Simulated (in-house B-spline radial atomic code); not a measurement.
**HSE06 excitations of Fr+**

Method: HSE06. Computed with a B-spline radial code for spherical atoms: linear response of the closed shell [Xe] 4f14 5d10 6s2 6p6 with the functional's adiabatic kernel; scalar-relativistic (spin-free one-electron X2C), finite nucleus, no spin-orbit coupling, no double excitations, S, P, D and F terms only; shells from n = 4 respond. Only terms of natural parity with L up to 3 were computed.

Spin-orbit coupling is strong here, so these LS terms don't match observed levels.

Command:
```bash
python run_td.py task.json out
```
Settings (radii: box in bohr, nucleus in fm):
```
Z                        87
electrons                86
configuration            [Xe] 4f14 5d10 6s2 6p6
hamiltonian              x2c
method                   hse06
box_radius               41.61
rms_radius               5.6951
intervals                73
```

Time taken, with all properties: 12 s on 1 thread of Arm Neoverse N1, on a shared host.

The lowest states, in the order of their Tamm-Dancoff energies; the method's threshold (minus the highest occupied level) is 18.398 eV. Labels give the largest channel, * marks a mixed state, and oscillator strengths are full-response dipole values. Semilocal kernels can invert the small singlet-triplet splittings of Rydberg terms. Energies in eV:

```
     state  full response  Tamm-Dancoff  oscillator strength
6p → 7s 3P              ?             ?                    -
6p → 7s 1P         12.117        12.128                0.534
6p → 6d 3P         13.002        13.036                    -
6p → 6d 3F         13.085        13.145                    -
6p → 6d 1F         13.770        13.779                    -
6p → 7p 3S         14.256        14.269                    -
6p → 7p 3D         14.539        14.546                    -
6p → 7p 1D         14.650        14.654                    -
6p → 7p 1S         15.183        15.242                    -
6p → 6d 1P              ?             ?                    ?
6p → 8s 3P         16.358        16.360                    -
6p → 8s 1P         16.425        16.429                0.158
6p → 7d 3P         16.911        16.914                    -
6p → 8p 3S         16.938        16.940                    -
6p → 7d 3F         16.935        16.940                    -
```

Task: Where does 6p → 7s 3P lie?

Result: At 11.691 eV in full response, 11.713 eV in Tamm-Dancoff.

Task: Where does 6p → 6d 1P lie?

Result: At 15.175 eV in full response, 15.362 eV in Tamm-Dancoff, oscillator strength 2.63.

Task: How large is the singlet-triplet splitting of 6p → 7s (P terms) in Tamm-Dancoff?

Result: 0.415 eV, from the unrounded values.

Task: What polarisabilities and dispersion coefficient does the method give?

Result: Dipole 20.16 bohr³, quadrupole 122.5 bohr⁵, C6 208.1 hartree·bohr⁶ for two such species.
